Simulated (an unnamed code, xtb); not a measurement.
## CHBrFSi+: where a starting geometry ends

The starting geometry of this gas-phase singlet has its atoms placed at random.

```tsv
atom	x (Å)	y (Å)	z (Å)
C	0.7915	0.9596	0.2723
Br	-0.7105	0.6983	1.3436
F	-0.2185	-0.8347	0.3102
Si	-0.0536	-0.0606	-1.5436
H	-0.6940	1.5427	-0.3722
```

Question: One run relaxed it with r2SCAN-D4/def2-SVP. What is a likely outcome?

Answer: It ends as a structure given below by its coordinates. Distances that change by over a tenth: Br2–H5 (1.91 → 2.44 Å). Contacts that open: Br2–F3 (1.91 → 4.00 Å). Contacts that close: C1–Si4 (2.25 → 1.94 Å), C1–H5 (1.72 → 1.11 Å), F3–Si4 (2.02 → 1.60 Å).

The energy falls by 8.57 eV over 20 steps:

| step | E − E(last) (eV) |
| --- | --- |
| 1 | 8.574 |
| 3 | 3.134 |
| 5 | 1.428 |
| 7 | 0.589 |
| 9 | 0.149 |
| 12 | 0.028 |
| 14 | 0.006 |
| 16 | 0.001 |
| 18 | 0.000 |
| 20 | 0.000 |

Final geometry (Å):

```yaml
atoms:
  - { symbol: C, position_ang: [-0.3186, 1.0357, 0.1449] }
  - { symbol: Br, position_ang: [-0.0212, 1.2827, 1.9002] }
  - { symbol: F, position_ang: [-0.5071, -1.5906, -0.8460] }
  - { symbol: Si, position_ang: [0.5604, -0.3982, -0.8180] }
  - { symbol: H, position_ang: [-0.5986, 1.9757, -0.3708] }
```

From the same start GFN2-xTB reaches the same bonding as this run.

From so rough a start the end depends on the optimiser's path, so another program may land elsewhere. No frequencies were run, so the end isn't proven a minimum. Run with the unnamed code, 2 min on 1 thread of Intel(R) Xeon(R) Processor @ 2.50GHz (Skylake/Cascade Lake), with other jobs on the host.
